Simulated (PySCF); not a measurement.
Species: C₆H₁₁PSe.
SMILES with atom numbers: `[CH:1]#[C:2][CH2:3][P@H:4](=[Se:5])[CH2:6][CH2:7][CH3:8]` (hydrogens: H9 on C1; H10, H11 on C3; H12 on P4; H13, H14 on C6; H15, H16 on C7; H17, H18, H19 on C8)

Structure used (PBE0-D3(BJ)/def2-SVP), in Å, numbered top down from 1:
```
atom  x, y, z in Å
C1     2.4737    2.2115   -0.6405
C2     2.2037    1.0747   -0.9613
C3     1.8502   -0.2921   -1.2813
P4     1.0290   -1.1834    0.1218
Se5    0.5149   -3.1582   -0.3387
C6    -0.3293   -0.0856    0.6648
C7    -1.4401    0.0561   -0.3673
C8    -2.6266    0.8464    0.1617
H9     2.7271    3.2219   -0.3771
H10    1.1524   -0.3549   -2.1323
H11    2.7310   -0.8982   -1.5478
H12    1.9918   -1.0048    1.1546
H13   -0.7129   -0.5394    1.5939
H14    0.1168    0.8894    0.9249
H15   -1.0411    0.5512   -1.2691
H16   -1.7619   -0.9506   -0.6818
H17   -2.3315    1.8636    0.4649
H18   -3.0731    0.3535    1.0397
H19   -3.4123    0.9404   -0.6028
```

All values: PBE0/pcSseg-1 (PySCF, non-relativistic), on one gas-phase PBE0-D3(BJ)/def2-SVP geometry that isn't relaxed in the solvent. The solvent is an IEF-PCM continuum (cavity from Bondi-type radii × 1.2). The model holds no explicit solvent molecules, cavitation or dispersion. Spin–orbit coupling is left out although an atom past zinc is present.

Gas phase at PBE0/pcSseg-1: HOMO -6.20 eV, LUMO -0.12 eV, dipole 4.16 D.

Task: What does the continuum do to the energy, the frontier levels and the dipole at PBE0/pcSseg-1 in benzene and chloroform?

Result: 
```tsv
solvent	ε	E(solvent) − E(gas) (kcal/mol)	polarisation term (kcal/mol)	distortion of the solute (kcal/mol)	HOMO (eV)	LUMO (eV)	dipole (D)
benzene	2.271	-4.11	-4.50	0.39	-6.33	-0.07	4.93
chloroform	4.711	-6.54	-7.54	1.00	-6.42	-0.05	5.41
```

Polarisation term: ½ Σ q·V over the induced surface charges. Distortion: the rise of the solute's own energy as its density leaves the gas-phase optimum. From benzene to chloroform the lowering changes by a factor 1.59, Onsager's factor (ε − 1)/(2ε + 1) by 1.55 and ε itself by 2.1.

Task: Which radius a makes the point-dipole formula ΔE = −[(ε − 1)/(2ε + 1)]·μ²/a³ give the value in chloroform, with the gas-phase dipole?

Result: μ = 1.635 au and |ΔE| = 0.01042 Eh give a = 2.38 Å; the farthest nucleus lies 4.08 Å from the centroid of the nuclei, so such a sphere wouldn't even hold the nuclei. The formula assumes a rigid point dipole at the centre of a sphere.

Task: Give the dipole vector in the frame of the coordinates (D, pointing from negative to positive charge), gas and chloroform.

Result: Gas (0.13, 4.11, 0.62), solvent (0.40, 5.31, 0.90). Its length changes by +30 % and its direction by 3°.

Task: Which ESP-fitted charges (PBE0/pcSseg-1) respond most in benzene (means over atoms taken as equivalent)?

Result: 
```json
{"atoms": "Se5", "environment": "selenium bonded to P", "gas (e)": "-0.255", "solvent (e)": "-0.318", "change": "-0.063"}
{"atoms": "P4", "environment": "phosphorus bonded to 2 C, Se and H", "gas (e)": "-0.242", "solvent (e)": "-0.205", "change": "+0.037"}
{"atoms": "C2", "environment": "alkyne carbon", "gas (e)": "+0.145", "solvent (e)": "+0.128", "change": "-0.017"}
{"atoms": "C8", "environment": "methyl carbon", "gas (e)": "-0.545", "solvent (e)": "-0.557", "change": "-0.012"}
{"atoms": "H9", "environment": "alkyne hydrogen", "gas (e)": "+0.337", "solvent (e)": "+0.347", "change": "+0.010"}
{"atoms": "H12", "environment": "P–H hydrogen", "gas (e)": "+0.206", "solvent (e)": "+0.214", "change": "+0.008"}
{"atoms": "C3", "environment": "sp3 carbon bound to phosphorus", "gas (e)": "-0.238", "solvent (e)": "-0.230", "change": "+0.008"}
{"atoms": "C7", "environment": "chain CH2 carbon", "gas (e)": "+0.248", "solvent (e)": "+0.255", "change": "+0.007"}
```

Run times: 3 timed runs behind this (PBE0/pcSseg-1 NMR shielding; inputs of 19 atoms) took 34 to 37 s of wall time each, on one thread of Arm Neoverse V2. The hosts were shared with other jobs.
